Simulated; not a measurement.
Gas-phase electronic energies from the program, PBE0-D4/def2-TZVP geometries. CCSD(T)/CBS adds triple-zeta CCSD(T) − MP2 to the extrapolated MP2 energy (def2 sets, frozen cores). DFT in def2-TZVPP. HSE06 is defined as in plane-wave codes. Each species was taken in one conformer, which may not be the lowest.

Reaction (substitution at a C–C bond): `CCO[SiH2]OC` + `N=C(O)F` → `C/N=C(/O)F` + `CO[SiH2]OC`

`CCO[SiH2]OC`:

Z-matrix (Å, degrees):
```
C
C 1 1.508
H 1 1.093 2 110.4
H 1 1.092 2 110.6 3 120.1
H 1 1.092 2 110.5 3 -120.0
O 2 1.417 1 109.5 3 179.0
H 2 1.098 1 110.3 3 -59.8
H 2 1.097 1 110.4 3 58.5
Si 6 1.636 2 123.7 1 161.0
O 9 1.637 6 113.7 2 67.0
H 9 1.483 6 110.5 2 -49.9
H 9 1.483 6 104.5 2 -172.6
C 10 1.409 9 123.4 6 66.1
H 13 1.097 10 111.7 9 45.9
H 13 1.095 10 111.2 9 -75.3
H 13 1.091 10 108.4 9 165.3
```

`N=C(O)F`:

Cartesian coordinates in Å:
```
N -0.416 0.982 0.041
C 0.195 -0.097 -0.111
O -0.149 -1.257 0.423
F 1.293 -0.275 -0.832
H 0.026 1.743 -0.461
H -0.949 -1.097 0.940
```

`C/N=C(/O)F`:

```xyz
9

C     0.621    0.754   -0.914
N     0.221    0.326    0.403
C    -0.526   -0.656    0.558
O    -0.949   -1.125    1.726
F    -1.038   -1.414   -0.406
H     1.712    0.736   -0.980
H     0.308    1.790   -1.064
H     0.212    0.144   -1.724
H    -0.561   -0.554    2.401
```

`CO[SiH2]OC`:

Cartesian coordinates in Å:
```
C -1.384 1.488 0.661
O -0.661 1.126 -0.494
Si 0.890 0.606 -0.462
O 1.078 -0.842 0.277
C 0.559 -2.049 -0.233
H -0.791 2.128 1.325
H -2.273 2.040 0.352
H -1.700 0.603 1.224
H 1.276 0.511 -1.890
H 1.731 1.535 0.329
H 1.040 -2.879 0.288
H 0.756 -2.152 -1.307
H -0.522 -2.115 -0.071
```

(1) Is it downhill or uphill in electronic energy at CCSD(T)/CBS, and by how much? (An estimate is asked.)

(2) What do these levels give: revPBE-D4, PBE0-D4, HSE06-D4, MP2/def2-TZVPP, MP2/def2-QZVPP, HF/CBS(def2)? (An estimate is asked.)

Largest T1 diagnostic among the species: 0.013.

Answers

(1) Computed: Uphill: ΔE = +0.45 eV.

(2) Computed: revPBE-D4 0.41, PBE0-D4 0.43, HSE06-D4 0.43, MP2/def2-TZVPP 0.45, MP2/def2-QZVPP 0.45, HF/CBS(def2) 0.43 eV.

From BLYP to BHLYP (50 % exact exchange), in def2-TZVPP and without D4, ΔE moves by +0.04 eV. Leaving LDA and LC-ωPBE aside and taking each functional with its dispersion term where it has one, the values, not all of them listed here, spread over 0.07 eV, from BLYP-D4 to B97M-V.

Wall-clock times of runs on species here (6 to 16 atoms): BLYP-D4/def2-TZVPP single point (4 runs), 1 to 2.9 s each on 2 to 4 threads, plus one NVIDIA H100 GPU for one of the runs; LC-wPBE/def2-TZVPP single point (4 runs), 1.2 to 5.5 s each on 2 to 4 threads, plus one NVIDIA H100 GPU for one of the runs; MP2/def2-QZVPP single point (4 runs), 5.5 to 27 s each on 2 to 4 threads, plus one NVIDIA H100 GPU for one of the runs; PBE0-D4/def2-TZVP vibrational analysis (4 runs), 36 s to 3.4 min each on 2 to 4 threads, plus one NVIDIA H100 GPU for one of the runs. They ran on Arm Neoverse V2 or Intel Xeon Platinum 8259CL (where recorded). Some hosts and some GPUs were shared with other jobs. The program was a development build.
